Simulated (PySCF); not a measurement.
Magnetic shielding above rings: a mixed set.

NICS = −σ at a ghost point: NICS(0) at the centroid of the ring atoms, NICS(1) 1 Å to either side along the normal of their mean plane, zz for the tensor component along that normal. Level: GIAO PBE0/pcSseg-1 (PySCF, non-relativistic, gas phase) on the GFN2-xTB geometries, one conformer each. Atom numbers follow the mapped SMILES.

Question: Order these rings by mean NICS(1)zz, lowest (most negative) first (ppm).
A. ring C5–C6–N7–C8–C9–P10 in `[CH3:1][O:2][C:3](=[O:4])[c:5]1[cH:6][n:7][cH:8][cH:9][p:10]1`
B. ring C5–C6–C7–P8–C9–N10 in `[CH3:1][O:2][C:3](=[O:4])[c:5]1[cH:6][cH:7][p:8][cH:9][n:10]1`
C. ring N2–N3–C4–C6–C11 in `[CH3:1][n:2]1[n:3][c:4]([Cl:5])[c:6]2[cH:7][cH:8][cH:9][cH:10][c:11]12`
D. ring C3–C4–Si5 in `[CH3:1][CH2:2][C@H:3]1[CH2:4][SiH2:5]1`
E. ring C5–C6–C7–C8–C9–C11 in `[O:1]=[S:2](=[O:3])([O-:4])[C@@H:5]1[CH2:6][CH2:7][CH2:8][C@H:9]([F:10])[CH2:11]1` (charge -1)
F. ring C2–C3–C4 in `[SiH2-:1][CH:2]1[CH2:3][CH2:4]1` (charge -1)
G. ring C4–C5–C6 in `[CH3:1][C:2]#[C:3][c:4]1[cH+:5][c:6]1[CH3:7]` (charge +1)

Answer: C (-28.8), B (-25.9), A (-24.8), F (-23.5), G (-22.0), D (-16.9), E (1.6).

```json
{"SMILES": "Cn1nc(Cl)c2ccccc21", "ring": "5-membered ring with 2 N; formal bonds all aromatic", "NICS(0)": "-13.4", "NICS(1)": "-12.1", "NICS(1)zz": "-28.8", "HOMA": "0.86", "rms pucker (Å)": "0.00", "ring atoms with four or more neighbours": "0"}
{"SMILES": "COC(=O)c1ccpcn1", "ring": "6-membered ring with N and P; formal bonds all aromatic", "NICS(0)": "-6.4", "NICS(1)": "-10.8", "NICS(1)zz": "-25.9", "HOMA": "0.88", "rms pucker (Å)": "0.00", "ring atoms with four or more neighbours": "0"}
{"SMILES": "COC(=O)c1cnccp1", "ring": "6-membered ring with N and P; formal bonds all aromatic", "NICS(0)": "-5.8", "NICS(1)": "-10.2", "NICS(1)zz": "-24.8", "HOMA": "0.91", "rms pucker (Å)": "0.00", "ring atoms with four or more neighbours": "0"}
{"SMILES": "[SiH2-]C1CC1", "ring": "3-membered carbocycle; formal bonds all single", "NICS(0)": "-45.4", "NICS(1)": "-8.7", "NICS(1)zz": "-23.5", "HOMA": "–", "rms pucker (Å)": "0.00", "ring atoms with four or more neighbours": "3"}
{"SMILES": "CC#Cc1[cH+]c1C", "ring": "3-membered carbocycle; bonds drawn aromatic by RDKit's count", "NICS(0)": "-24.8", "NICS(1)": "-13.0", "NICS(1)zz": "-22.0", "HOMA": "0.89", "rms pucker (Å)": "0.00", "ring atoms with four or more neighbours": "0"}
{"SMILES": "CC[C@H]1C[SiH2]1", "ring": "3-membered ring with Si; formal bonds all single", "NICS(0)": "-28.3", "NICS(1)": "-8.4", "NICS(1)zz": "-16.9", "HOMA": "–", "rms pucker (Å)": "0.00", "ring atoms with four or more neighbours": "3"}
{"SMILES": "O=S(=O)([O-])[C@@H]1CCC[C@H](F)C1", "ring": "6-membered carbocycle; formal bonds all single", "NICS(0)": "-4.8", "NICS(1)": "-3.6", "NICS(1)zz": "1.6", "HOMA": "–", "rms pucker (Å)": "0.23", "ring atoms with four or more neighbours": "6"}
```

NICS(0) gives another order. The isotropic NICS(1) gives another order. Over the 4 rings with a HOMA value its correlation coefficient with NICS(1)zz is 0.75. HOMA uses Krygowski's 1993 parameters; it is left out where a ring has a four-coordinate atom, a triple bond, no multiple bond or a kind of bond without parameters. NICS(1) and NICS(1)zz are means over the two faces.

Run times: 7 timed runs behind this (PBE0/pcSseg-1 NMR shielding; inputs of 11 to 21 atoms) needed 12 s to 4 min of wall time each (median 34 s), on one thread of various Arm Neoverse and Intel Xeon processors (where recorded). Some machines were shared with other jobs.
